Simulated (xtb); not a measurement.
xtb input (GFN2-xTB):

```bash
xtb mol.xyz --gfn 2 --sp --chrg 1 --uhf 1
```
mol.xyz:
```
1

C      0.00000000     0.00000000     0.00000000
```

From its output:

```
[ERROR] Program stopped due to fatal error
-3- Single point calculation terminated
-2- xtb_calculator_singlepoint: Electronic structure method terminated
-1- scf: Self consistent charge iterator did not converge
########################################################################
```

Convergence was not reached.
